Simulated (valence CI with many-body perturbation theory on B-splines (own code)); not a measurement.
## Tl⁶⁷⁺: what the settings do

Calculated by configuration interaction combined with many-body perturbation theory (CI+MBPT): four valence electrons over a frozen Dirac-Fock core [Ne], radial functions for each j: 6 s, 6 p, 5 d, 3 f, 1 g, with the one-electron correlation potential Σ1, the two-electron term Σ2, the three-electron term Σ3, Breit, model QED; selected CI, second order for the rest, scaled by the run's own slope (own B-spline code, finite nucleus).

No measured spectrum was set against this ion. As an estimate, large intervals hold to a few tenths of a per cent, small ones and those within an open d or f shell to about a per cent.

The reference run has the lowest level (3s^2 3p1/2^2) J=0 and an ionisation energy of 8261.23 eV. Its largest variational space holds 9998 state functions.

Levels are named by their leading jj configuration (3d3/2^4 stands for four electrons in 3d with j = 3/2), which in mixed levels can hold well under half, so a name can repeat and another be missing.

Changed runs:
A. size limit of the variational space 10000 → 1500; factor on the speed of light 1 → 100; QED terms on → off
B. box radius (bohr) 1.2395 → 3.42; scale of Σ2 1 → 0.5
C. hole-hole ladder in Σ2 on → off
D. size limit of the variational space 10000 → 100; second order for the rest on → off (bad on purpose)

Excitation energies of the reference run in cm⁻¹, and shifts in cm⁻¹:

```tsv
Level	Reference	A	B	C	D
(3s^2 3p1/2 3p3/2) J=1	4377660	-4377552	-724	-130	+3670
(3s^2 3p1/2 3p3/2) J=2	4460350		-601	-89	+5614
(3s 3p1/2^2 3p3/2) J=2	5960340		-394	-54	+5761
(3s 3p1/2^2 3p3/2) J=1	6199460	-4989456	+581	-30	+5772
(3s^2 3p1/2 3d3/2) J=2	6368650		+340	-412	+5378
(3s^2 3p1/2 3d3/2) J=1	6782860		+3221	-343	+6134
(3s^2 3p1/2 3d5/2) J=2	7546120		+1591	-412	+6180
(3s^2 3p1/2 3d5/2) J=3	7560520		+1102	-412	+5595
(3s 3p1/2^2 3d3/2) J=1	7991040		+970	-369	+3028
(3s 3p1/2^2 3d3/2) J=2	8059120		+1111	-362	+6416
(3s^2 3p3/2^2) J=2	8904200		-1325	-168	+4935
(3s^2 3p3/2^2) J=0	9087890	-8776713	-1063	-72	+605
Ionisation energy (eV)	8261.23	-695.94	-0.09	-0.05	-0.11
```

A blank means that the level has no clear partner in that run.

Timing: 5 timed runs behind this took 9.6 to 22 s of wall time each (median 20 s), on one thread of Arm Neoverse N1. The hosts were shared with other jobs, which can slow a run.
